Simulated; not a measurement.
System: H2BSeO (charge -1, singlet). 
Geometry from a B3LYP-D3(BJ)/def2-TZVP optimisation:
```
B
O 1 1.3815
H 2 0.9705 1 114.61
Se 1 2.1763 2 109.54 3 0.00
H 4 1.5126 1 106.36 2 0.00
```
Charge -1, spin multiplicity 1.

Question: Give the harmonic wavenumbers at B3LYP-D3(BJ)/def2-TZVP (finite differences of forces, unscaled).

Answer: 167, 265, 305, 505, 543, 1020, 1140, 2067, 3609 cm⁻¹. Zero-point energy 13.8 kcal/mol.

Question: From these and the geometry, give the ideal-gas thermochemistry at 298.15 K and 1 atm (rigid rotor, harmonic oscillator).

Answer: Point group Cs, rotational symmetry number 1. Rotational constants 44.54, 3.586, 3.319 GHz. S(trans) 39.94, S(rot) 23.92, S(vib) 6.83, S(elec, spin only) 0.00, S 70.7 cal/(mol K). H(298) - H(0) 3.60 kcal/mol; G - E(el) -3.7 kcal/mol.
